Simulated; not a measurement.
Reaction (formal exchange of groups at a C–C bond): `CC=C=CC` + `B[SiH2]Cl` → `B[SiH](C)Cl` + `C=C=CC`

Isolated molecules relaxed with PBE0-D4/def2-TZVP; ΔE leaves out vibrations. CCSD(T)/CBS adds triple-zeta CCSD(T) − MP2 to the extrapolated MP2 energy (def2 sets, frozen cores). DFT in def2-TZVPP.

| species | revPBE energy (Eh) |
| --- | --- |
| `CC=C=CC` | -195.30667 |
| `B[SiH2]Cl` | -776.82544 |
| `B[SiH](C)Cl` | -816.15742 |
| `C=C=CC` | -155.98901 |

Problem. Work out ΔE.

Solution. ΔE = (-816.15742) + (-155.98901) − (-195.30667) − (-776.82544) = -0.01432 Eh = -37.6 kJ/mol. CCSD(T)/CBS gives -39.5 kJ/mol.

Largest T1 diagnostic among the species: 0.011.

Leaving LDA and LC-ωPBE aside and taking each functional with its dispersion term where it has one, the values, not all of them listed here, spread over 4.9 kJ/mol, from r2SCAN-D4 to ωB97X-V. At CCSD(T), def2-SVP lies +13.9 kJ/mol from the extrapolated value and def2-TZVPP +1.6 kJ/mol. In def2-TZVPP, CCSD(T) changes the Hartree–Fock value by −6.8 kJ/mol (the triples alone add −1.0 kJ/mol) and MP2 changes it by −8.5 kJ/mol.

Wall-clock times of runs on species here (7 to 13 atoms): LC-wPBE/def2-TZVPP single point (4 runs), 1.1 to 3.6 s each; PBE0-D4/def2-TZVP vibrational analysis (4 runs), 45 s to 2.7 min each. They ran on 2 to 4 threads of Arm Neoverse V2 or Intel Xeon Platinum 8488C. The hosts were shared, and the program was a development build.
